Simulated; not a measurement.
Ds, 110 electrons, occupied as [Rn] 5f14 6d8 7s2 (a chosen configuration; the ground configuration is not known).

Method: scalar-relativistic Kohn-Sham, SCAN, spin-polarised, spherical densities, finite nucleus; open shells are filled with parallel spins first (spin-orbit coupling, left out, can overturn this in heavy ions); meta-GGA in the generalised Kohn-Sham scheme; Fermi nuclear charge, rms radius 6.05 fm (estimated from 0.836 A^(1/3) + 0.57 fm); computed with a radial shooting solver on a logarithmic mesh with Libxc functionals.

Energy parts (eV):
total: -1215834.66
kinetic: 1584274.63
electron-nucleus: -3218050.91
Hartree: 435906.98
exchange-correlation: -17965.36

Orbitals (lengths in bohr, moments of r in powers of bohr):
| orbital | occ. | eigenvalue (eV) | <r^2> | <1/r> |
|---|---|---|---|---|
| 1s up | 1 | -183095.7 | 0.0001500 | 178.5 |
| 1s down | 1 | -183095.7 | 0.0001500 | 178.5 |
| 2s up | 1 | -36981.30 | 0.002184 | 42.20 |
| 2s down | 1 | -36981.25 | 0.002184 | 42.20 |
| 2p up | 3 | -28143.93 | 0.002232 | 30.61 |
| 2p down | 3 | -28143.88 | 0.002232 | 30.61 |
| 3s up | 1 | -9874.691 | 0.01417 | 15.11 |
| 3s down | 1 | -9874.671 | 0.01417 | 15.11 |
| 3p up | 3 | -7505.107 | 0.01679 | 11.97 |
| 3p down | 3 | -7505.081 | 0.01679 | 11.97 |
| 3d up | 5 | -6004.863 | 0.01432 | 10.80 |
| 3d down | 5 | -6004.819 | 0.01432 | 10.80 |
| 4s up | 1 | -2795.594 | 0.06342 | 6.600 |
| 4s down | 1 | -2795.521 | 0.06342 | 6.600 |
| 4p up | 3 | -2027.161 | 0.07937 | 5.431 |
| 4p down | 3 | -2027.110 | 0.07937 | 5.431 |
| 4d up | 5 | -1453.447 | 0.08575 | 4.861 |
| 4d down | 5 | -1453.383 | 0.08575 | 4.861 |
| 4f up | 7 | -913.8764 | 0.07810 | 4.501 |
| 4f down | 7 | -913.8088 | 0.07810 | 4.501 |
| 5s up | 1 | -707.6895 | 0.2477 | 3.105 |
| 5s down | 1 | -707.4861 | 0.2477 | 3.104 |
| 5p up | 3 | -454.8170 | 0.3285 | 2.565 |
| 5p down | 3 | -454.6739 | 0.3286 | 2.565 |
| 5d up | 5 | -247.4965 | 0.4247 | 2.190 |
| 5d down | 5 | -247.3662 | 0.4243 | 2.190 |
| 5f up | 7 | -57.7225 | 0.6603 | 1.731 |
| 5f down | 7 | -57.4446 | 0.6570 | 1.734 |
| 6s up | 1 | -119.0531 | 1.068 | 1.387 |
| 6s down | 1 | -118.3196 | 1.066 | 1.390 |
| 6p up | 3 | -54.5202 | 1.698 | 1.059 |
| 6p down | 3 | -53.5787 | 1.706 | 1.059 |
| 6d up | 5 | -7.2364 | 4.182 | 0.6878 |
| 6d down | 3 | -6.4242 | 4.290 | 0.6824 |
| 7s up | 1 | -8.9592 | 7.684 | 0.4860 |
| 7s down | 1 | -8.6751 | 7.681 | 0.4881 |

The highest occupied level is 6d down at -6.424 eV. Spin moment in Bohr magnetons: 2. The electron density at the nucleus is 3.361e+07 e/bohr^3 (large components only). The spin density at the nucleus is -86.29 e/bohr^3 (1s -1.13, 2s -1.65, 3s 1.02, 4s 8.68, 5s 3.73, 6s -74.06, 7s -22.88). Summed over all electrons, <r^2> = 80.27 bohr^2, which gives a Langevin (diamagnetic) susceptibility term of -63.6 x 10^-6 cm^3/mol. The density falls to 0.001 e/bohr^3 at r = 4.44 bohr.

Timing: the run behind this took 0.32 s (wall time) on one thread (processor not recorded).
